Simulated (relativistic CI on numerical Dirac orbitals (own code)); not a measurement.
# Radial parameters of U XLV

Calculated at this level of theory: Dirac-Coulomb-Breit CI, separate exchange-only KLI orbitals for each configuration, model QED, unscaled Slater integrals (own radial code, finite nucleus).

Slater integrals F^k, G^k are unscaled and averaged over j, outside the closed core [Ar] 3d10; ζ comes from projecting the Hamiltonian with its Breit term on Σ l·s of the shell.

- 4s2.4p6.4d10.4f2: F^2(4f,4f) = 354510, F^4(4f,4f) = 232540, F^6(4f,4f) = 170550, ζ(4f) = 34254 cm⁻¹; <r>(4f) = 0.3002, <r^2>(4f) = 0.1023 (bohr units).
- 4s2.4p6.4d9.4f3: ζ(4d) = 168220, F^2(4f,4f) = 353960, F^4(4f,4f) = 232170, F^6(4f,4f) = 170270, F^2(4d,4f) = 311960, F^4(4d,4f) = 202520, G^1(4d,4f) = 314590, G^3(4d,4f) = 218560, G^5(4d,4f) = 161070, ζ(4f) = 34009 cm⁻¹; <r>(4d) = 0.323, <r^2>(4d) = 0.1195, <r>(4f) = 0.3006, <r^2>(4f) = 0.1026 (bohr units).
- 4s2.4p6.4d10.4f.5s: ζ(4f) = 34814, G^3(4f,5s) = 45096 cm⁻¹; <r>(4f) = 0.2984, <r^2>(4f) = 0.1011, <r>(5s) = 0.5391, <r^2>(5s) = 0.3247 (bohr units).

Averages of the first 10 configurations, taken without configuration mixing, which lowers the lowest level and can move excited configurations by several eV; other configurations of the list can lie among them:

```json
{"Configuration": "4s2.4p6.4d10.4f2", "Parity": "even", "States": "91", "Average energy above the lowest level (eV)": "21.3"}
{"Configuration": "4s2.4p6.4d9.4f3", "Parity": "odd", "States": "3640", "Average energy above the lowest level (eV)": "353.2"}
{"Configuration": "4s2.4p6.4d10.4f.5s", "Parity": "odd", "States": "28", "Average energy above the lowest level (eV)": "432.9"}
{"Configuration": "4s2.4p5.4d10.4f3", "Parity": "even", "States": "2184", "Average energy above the lowest level (eV)": "737.4"}
{"Configuration": "4s2.4p6.4d10.4f.5p", "Parity": "even", "States": "84", "Average energy above the lowest level (eV)": "576.9"}
{"Configuration": "4s2.4p6.4d10.5s2", "Parity": "even", "States": "1", "Average energy above the lowest level (eV)": "860.7"}
{"Configuration": "4s.4p6.4d10.4f3", "Parity": "odd", "States": "728", "Average energy above the lowest level (eV)": "1082.3"}
{"Configuration": "4s2.4p6.4d10.4f.5d", "Parity": "odd", "States": "140", "Average energy above the lowest level (eV)": "739.2"}
{"Configuration": "4s2.4p6.4d10.5s.5p", "Parity": "odd", "States": "12", "Average energy above the lowest level (eV)": "1000.7"}
{"Configuration": "4s2.4p6.4d9.4f2.5s", "Parity": "even", "States": "1820", "Average energy above the lowest level (eV)": "761.0"}
```

Cost: the run behind this took 1.6 s of wall time on one thread (processor not recorded).
